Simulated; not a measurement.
Db2+, 103 electrons, occupied as [Rn] 5f14 6d2 7s1 (the NIST ground configuration). All-electron calculation, Dirac Kohn-Sham, LDA (Slater exchange, Perdew-Wang correlation), spin-unpolarised, spherical densities, finite nucleus; open shells are shared between the two j in proportion to 2j + 1; Fermi nuclear charge, rms radius 5.96 fm (estimated from 0.836 A^(1/3) + 0.57 fm). Program: a radial shooting solver on a logarithmic mesh with Libxc functionals.

Unscreened Slater integrals over Kohn-Sham orbitals (hartree). Large and small components are both included.

| integral | value |
|---|---|
| F0(6d5/2,6d5/2) | 0.40813 |
| F2(6d5/2,6d5/2) | 0.21610 |
| F4(6d5/2,6d5/2) | 0.14335 |
| F0(6d5/2,6d3/2) | 0.41983 |
| F2(6d5/2,6d3/2) | 0.22160 |
| G2(6d5/2,6d3/2) | 0.22080 |
| G4(6d5/2,6d3/2) | 0.14657 |
| F0(6d5/2,7s1/2) | 0.35653 |
| G2(6d5/2,7s1/2) | 0.14432 |
| F0(6d5/2,5f7/2) | 0.51328 |
| F2(6d5/2,5f7/2) | 0.14667 |
| F4(6d5/2,5f7/2) | 0.072639 |
| G1(6d5/2,5f7/2) | 0.062597 |
| G3(6d5/2,5f7/2) | 0.050771 |
| G5(6d5/2,5f7/2) | 0.039330 |
| F0(6d3/2,6d3/2) | 0.43284 |
| F2(6d3/2,6d3/2) | 0.22906 |
| F0(6d3/2,7s1/2) | 0.36309 |
| G2(6d3/2,7s1/2) | 0.13313 |
| F0(6d3/2,5f7/2) | 0.54099 |
| F2(6d3/2,5f7/2) | 0.16478 |
| G3(6d3/2,5f7/2) | 0.061408 |
| G5(6d3/2,5f7/2) | 0.047184 |
| F0(7s1/2,7s1/2) | 0.32704 |
| F0(7s1/2,5f7/2) | 0.41346 |
| G3(7s1/2,5f7/2) | 0.021457 |
| F0(5f7/2,5f7/2) | 0.99446 |
| F2(5f7/2,5f7/2) | 0.49701 |
| F4(5f7/2,5f7/2) | 0.32676 |
| F6(5f7/2,5f7/2) | 0.24092 |

Time and hardware: the run behind this took 0.2 s of wall time on one thread (processor not recorded).
